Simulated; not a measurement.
Species: the polonium ion Po49+. Configuration: [Ar] 3d10 4s2 4p5.

All-electron calculation, non-relativistic Kohn-Sham, TPSS, spin-polarised, spherical densities, point nucleus; open shells are filled with parallel spins first (spin-orbit coupling, left out, can overturn this in heavy ions); meta-GGA in the generalised Kohn-Sham scheme; relativity is left out, which matters for an element this heavy. Program: a radial shooting solver on a logarithmic mesh with Libxc functionals.

Energy parts (Ry):
total: -37908.5698
kinetic: 37904.6381
electron-nucleus: -82687.6324
Hartree: 7424.7927
exchange-correlation: -550.3683

Orbitals (lengths in bohr, moments of r in powers of bohr; r(max) is where P^2 peaks):
orbital  occ.  eigenvalue (Ry)      <r^2>   r(max)
1s up       1        -6296.481  0.0004334  0.01196
1s down     1        -6296.398  0.0004334  0.01196
2s up       1        -1221.397   0.006687  0.06481
2s down     1        -1221.365   0.006686  0.06481
2p up       3        -1184.294   0.004924  0.05024
2p down     3        -1184.228   0.004924  0.05024
3s up       1        -427.0711    0.03947   0.1747
3s down     1        -427.0242    0.03946   0.1747
3p up       3        -409.9048    0.03608   0.1639
3p down     3        -409.8359    0.03608   0.1639
3d up       5        -378.6335    0.02739   0.1282
3d down     5        -378.5588    0.02739   0.1282
4s up       1        -208.8291     0.1478   0.3604
4s down     1        -208.4420     0.1479   0.3605
4p up       3        -201.0968     0.1450   0.3550
4p down     2        -200.7188     0.1451   0.3550

The highest occupied level is 4p down at -2730.9 eV. The spin density at the nucleus is 1.696 e/bohr^3 (1s -1.288, 2s 0.622, 3s 1.367, 4s 0.996).

Time and hardware: the run behind this took 0.11 s of wall time on one thread (processor not recorded).
